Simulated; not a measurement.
`[CH3][AlH][S][GaH2]` + HI → `[CH3][AlH][I]` + `[SH][GaH2]`  (ligand exchange at the Al–S bond)

Computed with an electronic-structure code on PBE0-D4/def2-TZVP structures; ΔE is electronic, products minus reactants. CCSD(T)/CBS adds triple-zeta CCSD(T) − MP2 to the extrapolated MP2 energy (def2 sets, frozen cores). DFT in def2-TZVPP. Elements past krypton have def2 core potentials. For Ga, I outer-core shells are correlated without core-valence functions, which leaves a few kJ/mol of doubt a bond. Scalar relativity is left out up to krypton. Each species was taken in one conformer, which may not be the lowest.

CCSD(T)/CBS gives -39.6 kJ/mol.

Q: Another level gave -39.5 kJ/mol. Which?
A. HF/def2-TZVPP
B. RPA@PBE/def2-TZVPP
C. BHLYP/def2-TZVPP
D. ωB97M-V/def2-TZVPP

A: D. ωB97M-V -39.5, RPA@PBE/def2-TZVPP -35.0, BHLYP -44.4, HF/def2-TZVPP -50.0 kJ/mol.

Largest T1 diagnostic among the species: 0.013.

From BLYP to BHLYP (50 % exact exchange), in def2-TZVPP and without D4, ΔE moves by −3.6 kJ/mol. In def2-TZVPP, CCSD(T) changes the Hartree–Fock value by +13.5 kJ/mol (the triples alone add +1.9 kJ/mol) and MP2 changes it by +9.7 kJ/mol. The D4 term adds +4.6 kJ/mol with B3LYP and +2.6 kJ/mol with PBE0; it sums over pairs of atoms, weighted by their polarisabilities, and B3LYP, whose exchange is more repulsive, gets the larger term.

CCSD(T)/CBS has its own doubt, a few kJ/mol and more with outer-core shells, so smaller differences from it don't rank the levels.

B3LYP here is the variant with VWN-RPA as its local correlation; programs differ in this.

Wall-clock times of runs on species here (2 to 10 atoms): PBE0-D4/def2-TZVPP single point (4 runs), 0.35 to 2.4 s each; wB97M-V/def2-TZVPP single point (4 runs), 1.2 to 8 s each; PBE0-D4/def2-TZVP relaxation (4 runs), 2 to 98 s each; PBE0-D4/def2-TZVP vibrational analysis (4 runs), 3.6 to 94 s each. They ran on 2 to 4 threads of AMD EPYC 9R14 (where recorded). Some hosts were shared with other jobs. The program was a development build.
